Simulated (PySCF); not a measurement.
Spectrum to structure. Method used: PySCF, TDDFT PBE0/def2-SVPD, vertical, gas phase, core orbitals frozen in the response. Geometries: GFN2-xTB, one conformer each.

```tsv
state	E (eV)	λ (nm)	f
S1	5.23	237.2	0.047
S2	5.89	210.3	0.025
S3	6.37	194.6	0.061
S4	6.54	189.5	0.016
S5	6.77	183.2	0.051
S6	6.93	179.0	0.127
```

Triplets computed (Tamm–Dancoff): 3.96, 4.43 eV.

**Question.** Which candidate is it? All have the formula C7H10O.
A. `COC1=CCCC=C1`
B. `O=C[C@H]1[C@@H]2CC[C@H]1C2`
C. `C=C[C@@H]1C=CO[C@@H]1C`

**Answer.** C. Its S1, at 5.23 eV, is the highest among the candidates; the nearest of the others has S1 at 4.65 eV. S1 is HOMO→LUMO (97%). Löwdin shares by element: HOMO carbon 55% or more, oxygen 27% (atoms not listed hold the other 18%); LUMO carbon 71% or more (atoms not listed hold the other 29%). At the same level the other candidates give, for their lowest levels:
- `COC1=CCCC=C1`: 4.65 eV (f 0.069); 5.63 eV (f 0.007); 6.10 eV (f 0.012); 6.32 eV (f 0.045); 6.37 eV (f 0.036); T1 2.96 eV; HOMO -5.90, LUMO -0.47 eV
- `O=C[C@H]1[C@@H]2CC[C@H]1C2`: 4.23 eV (f 0.000); 6.98 eV (f 0.024); 7.15 eV (f 0.010); 7.18 eV (f 0.032); 7.33 eV (f 0.195); T1 3.59 eV; HOMO -7.29, LUMO -0.74 eV

Conformer computed: `[CH2:1]=[CH:2][C@@H:3]1[CH:4]=[CH:5][O:6][C@@H:7]1[CH3:8]`: C1–C2–C3–C4 -128°.

Time and hardware: 3 timed runs behind this (TDDFT PBE0/def2-SVPD; inputs of 18 atoms) took 23 to 65 s of wall time each, on one thread of various AMD EPYC, Arm Neoverse and Intel Xeon processors. The hosts were shared with other jobs, which can slow a run.
